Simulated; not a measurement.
Values are calculated unless marked as measured or tabulated.
Coulomb parameter of the 5f shell of the berkelium ion Bk2+ in the model configuration [Rn] 5f8 6d1, as a second difference U = [E(n + 1) + E(n - 1) - 2 E(n)] / (1)^2 with all orbitals relaxed. "Bare": the charge of the atom changes with n. "Screened": the 6d shell takes up the change at fixed total charge, which measures U(5f,5f) + U(6d,6d) - 2 U(5f,6d). Code: a radial shooting solver on a logarithmic mesh with Libxc functionals. Model: scalar-relativistic Kohn-Sham, PBEsol, spin-unpolarised, spherical densities, point nucleus.

| case | configuration | E - E(n) (eV) |
|---|---|---|
| start | [Rn] 5f8 6d1 | 0.000 |
| bare +1 | [Rn] 5f9 6d1 | -15.201 |
| bare -1 | [Rn] 5f7 6d1 | 28.827 |
| screened +1 | [Rn] 5f9 | -5.843 |
| screened -1 | [Rn] 5f7 6d2 | 8.547 |

U(bare) = 13.626 eV, U(screened by 6d) = 2.704 eV, against the Slater integral F0(5f,5f) = 21.170 eV with frozen orbitals.

Timing: 5 timed runs behind this needed 0.19 to 0.2 s of wall time each (median 0.2 s), on one thread (processor not recorded).
